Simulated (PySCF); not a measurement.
## Spinor energies of Md¹⁰⁰⁺ (mendelevium, charge +100)

Start: 1s1; 1s1/2 filled at m_j = +1/2. Calculated with PySCF 2.14 in an even-tempered Gaussian basis (14 s from 460 bohr⁻², ratio 2.4; 12 p from 600 bohr⁻², ratio 2.4; 3 d from 1800 bohr⁻², ratio 2.6; 3 f from 2800 bohr⁻², ratio 2.6): generalised Hartree-Fock with the X2C-1e Hamiltonian and a Gaussian nucleus; one run each with spin-orbit coupling (SO) switched off, then screened by Boettger's factors.

```csv
spinor shell,electrons,"ε, spin-free (eV)","ε, screened SO (eV)",weight of nominal j (screened SO),"rms radius, screened SO (bohr)"
1s1/2,1,-165139.7,-165139.7,1.000,0.0129
```

| quantity | spin-free | screened SO |
| --- | --- | --- |
| E (hartree) | -6068.77062 | -6068.77062 |
| M_J | 1/2 | 1/2 |
| ⟨J²⟩ | 0.750 | 0.750 |
| ⟨L²⟩ | 0.000 | 0.000 |
| ⟨S²⟩ | 0.750 | 0.750 |

Breit and QED terms are absent; they matter most for the inner s and p1/2 levels.

Densities and radii are taken from the X2C orbitals without a picture-change correction, which distorts them close to the nucleus.

Without spin-orbit coupling the j labels of p, d and f shells carry no meaning; the spin-free column gives the mean over the occupied spinors of each nl shell.
